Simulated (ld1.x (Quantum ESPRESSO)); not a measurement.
# Pseudopotential generation for lanthanum (La): ultrasoft, PBEsol, scalar-relativistic.

- Element: lanthanum
- Generator: ld1.x (Quantum ESPRESSO) 7.5
- Type: ultrasoft
- Functional: PBEsol
- Relativity: scalar-relativistic
- Frozen core: [Kr] 4d10
- Valence charge: 11
- Reference configuration: 4f0 5s2 5p6 5d1 6s2 6p0
- Partial waves: 5s (bound): rcut 2.10, rcutus 2.90 bohr; 6s (bound): rcut 2.10, rcutus 2.90 bohr; 5p (bound): rcut 2.35, rcutus 2.90 bohr; 6p (bound, empty): rcut 2.35, rcutus 2.90 bohr; 5d (bound): rcut 3.60, rcutus 4.25 bohr; 5d channel at 0.95 Ry: rcut 3.60, rcutus 4.25 bohr; 4f (bound, empty): rcut 1.55, rcutus 1.90 bohr; 4f channel at 0.35 Ry: rcut 1.55, rcutus 1.90 bohr
- Local potential: all-electron potential smoothed inside 1.45 bohr (lloc = -1)
- Core correction: none
- Augmentation charge: PSQ, inside the norm-conserving radii

Problem. Is a potential produced?

Solution. No. ld1.x (Quantum ESPRESSO) 7.5 stopped with "chargeps: negative rho": the spherical valence density built from the smooth waves and the augmentation charge turned negative at some radius.

Run time: the calculation behind this lasted 0.17 s of wall time on one thread (processor not recorded).
